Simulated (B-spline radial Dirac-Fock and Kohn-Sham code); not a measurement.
# X-ray lines that fill the 3p3/2 vacancy in Fm²⁺

System: fermium as Fm²⁺, 1s2 2s2 2p6 3s2 3p6 3d10 4s2 4p6 4d10 4f14 5s2 5p6 5d10 5f12 6s2 6p6, inside a Watson sphere of charge -2 and radius 2.4 Å (a model of the Madelung potential; inside it an electron's potential energy is raised by 12.0 eV).

Input file task.json (cfg lists n, l and occupation; rrms is the nuclear radius in fm):

```json
{"items": [{
  "Z": 100,
  "q": 2,
  "cfg": [[1, 0, 2], [2, 0, 2], [2, 1, 6], [3, 0, 2], [3, 1, 6], [3, 2, 10], [4, 0, 2], [4, 1, 6], [4, 2, 10], [4, 3, 14], [5, 0, 2], [5, 1, 6], [5, 2, 10], [5, 3, 12], [6, 0, 2], [6, 1, 6]],
  "A": 257,
  "rrms": 5.8852,
  "watson": [-2, 2.4],
  "do": ["binding", "quiet", "decay"],
  "holes": ["K", "L1", "L2", "L3", "M1", "M2", "M3", "M4", "M5", "N1", "N2", "N3", "N4", "N5", "N6", "N7"]
}]}
```

Command: `python xray_run.py task.json out`

Calculated with an atomic code on a B-spline grid, using one-electron (LDA, Dirac) transition rates at Dirac-Fock energies.

```tsv
line	multipole	energy (eV)	width (meV)	share (%)
M3-M4	E1	660.6	0.191	0.0827
M3-M5	E1	920.9	5.04	2.18
M3-N1	E1	3456.5	37.0	16.0
M3-N2	E2	3655.9	0.139	0.0600
M3-N3	E2	4030.9	0.119	0.0515
M3-N4	E1	4343.7	16.8	7.27
Mγ	E1	4410.3	123	53.3
M3-N6	E2	–	0.365	0.158
M3-N7	E2	–	2.18	0.941
M3-O1	E1	4958.1	9.89	4.28
M3-O4	E1	5260.9	4.01	1.73
M3-O5	E1	5275.2	30.1	13.0
M3-P1	E1	5351.2	1.97	0.854
M3-O7	E2	5412.2	0.165	0.0715
```

The listed lines hold 100.0 % of the radiative rate. A dash stands for an energy that rests on an unreliable hole state. The radiative width is 0.231 eV in the length form and 0.230 eV in the velocity form; the two differ because the transition energies are not eigenvalue differences of the potential that gave the orbitals.
